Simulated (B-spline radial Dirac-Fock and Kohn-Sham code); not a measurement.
# Np 5f7/2: cross section and angular parameters

System: the Np atom in the configuration 1s2 2s2 2p6 3s2 3p6 3d10 4s2 4p6 4d10 4f14 5s2 5p6 5d10 5f4 6s2 6p6 6d1 7s2; threshold 8.30 eV (orbital energy of the model). These are calculated numbers from a radial finite-basis atomic code; the model is Dirac-Hartree-Slater photoionisation with a Latter tail; cross sections with all multipoles, angular parameters from the dipole term and its interference with E2.

Input file task.json (cfg lists n, l and occupation; rrms is the nuclear radius in fm):

```json
{"items": [{
  "Z": 93,
  "q": 0,
  "cfg": [[1, 0, 2], [2, 0, 2], [2, 1, 6], [3, 0, 2], [3, 1, 6], [3, 2, 10], [4, 0, 2], [4, 1, 6], [4, 2, 10], [4, 3, 14], [5, 0, 2], [5, 1, 6], [5, 2, 10], [5, 3, 4], [6, 0, 2], [6, 1, 6], [6, 2, 1], [7, 0, 2]],
  "A": 237,
  "rrms": 5.7436,
  "do": "xps",
  "hv": [52.6, 54.1, 60, 64.9, 80, 88.7, 122.0, 150, 200, 300, 366.0, 400, 809.0, 863.0, 974.0, 1000, 1640.0, 1820.0, 2000, 2120.0, 2640.0, 4400.0, 5280.0, 6200.0, 6410.0, 8200.0, 11000.0, 12200.0, 12600.0, 14000.0],
  "edges": {"K": 118669.0, "L1": 22427.0, "L2": 21600.0, "L3": 17610.0, "M1": 5739.0, "M2": 5366.0, "M3": 4435.0, "M4": 3849.0, "M5": 3664.0, "N1": 1501.0, "N2": 1328.0, "N3": 1085.0, "N4": 816.0, "N5": 771.0, "N6": 414.0, "N7": 403.0, "O1": 338.0, "O2": 274.0, "O3": 206.0, "O4": 109.0, "O5": 101.0}
}]}
```

Launch: `python xray2_run.py task.json out`

For linearly polarised light dσ/dΩ = σ/(4π) [1 + β P₂(cos θ) + (δ + γ cos²θ) sin θ cos φ], with θ from the polarisation vector and φ the angle between the beam and the projection of the electron momentum on the plane normal to the polarisation.

| hν (eV) | σ (kb) | β | γ | δ |
| --- | --- | --- | --- | --- |
| 52.6 | 5920 | 0.409 | 0.001 | 0.008 |
| 54.1 | 5900 | 0.406 | 0.001 | 0.008 |
| 60 | 5620 | 0.402 | 0.000 | 0.008 |
| 64.9 | 5220 | 0.406 | 0.000 | 0.008 |
| 80 | 3650 | 0.457 | -0.002 | 0.008 |
| 88.7 | 2820 | 0.506 | -0.004 | 0.009 |
| 122 | 803 | 0.795 | -0.025 | 0.010 |
| 150 | 224 | 1.192 | -0.076 | 0.017 |
| 200 | 15.5 | 1.321 | -0.450 | 0.108 |
| 300 | 49.7 | -0.264 | 0.041 | -0.005 |
| 366 | 64.8 | 0.128 | 0.029 | -0.010 |
| 400 | 66.9 | 0.255 | 0.019 | -0.009 |
| 809 | 33.3 | 0.862 | -0.027 | 0.014 |
| 863 | 29.6 | 0.895 | -0.024 | 0.017 |
| 974 | 23.4 | 0.951 | -0.014 | 0.023 |
| 1000 | 22.2 | 0.962 | -0.011 | 0.025 |
| 1640 | 6.87 | 1.092 | 0.123 | 0.057 |
| 1820 | 5.20 | 1.102 | 0.170 | 0.065 |
| 2000 | 4.01 | 1.108 | 0.218 | 0.073 |
| 2120 | 3.40 | 1.109 | 0.251 | 0.078 |
| 2640 | 1.78 | 1.102 | 0.391 | 0.099 |
| 4400 | 0.340 | 1.024 | 0.811 | 0.168 |
| 5280 | 0.179 | 0.981 | 0.982 | 0.202 |
| 6200 | ? | ? | ? | ? |
| 6410 | 0.0887 | 0.928 | 1.167 | 0.245 |
| 8200 | 0.0350 | 0.855 | 1.400 | 0.312 |
| 11000 | 0.0110 | 0.764 | 1.667 | 0.412 |
| 12200 | 0.00722 | 0.731 | 1.756 | 0.454 |
| 12600 | 0.00633 | 0.721 | 1.784 | 0.467 |
| 14000 | 0.00410 | 0.688 | 1.871 | 0.514 |

Q: Give the values at 6200 eV.

A: σ = 0.100 kb, β = 0.937, γ = 1.135, δ = 0.237.
